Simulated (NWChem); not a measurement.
```json
[
 {"": "A", "SMILES": "ClC(Cl)Br", "formula": "CHBrCl2", "geometry optimised at": "PBE0/def2-SVP"},
 {"": "B", "SMILES": "ClC(C)C", "formula": "C3H7Cl", "geometry optimised at": "PBE0/def2-SVP"},
 {"": "C", "SMILES": "C=CI", "formula": "C2H3I", "geometry optimised at": "PBE0/def2-SVP"},
 {"": "D", "SMILES": "[Hf]([F])([F])([F])[F]", "formula": "HfF4", "geometry optimised at": "PBE0/def2-SVP"}
]
```

Task: Rank by dipole moment, lowest first, as NWChem gives it at B3LYP/def2-SVPD; def2 core potentials past Kr.

Result: D (0.00 D), A (0.99 D), C (1.27 D), B (2.26 D)
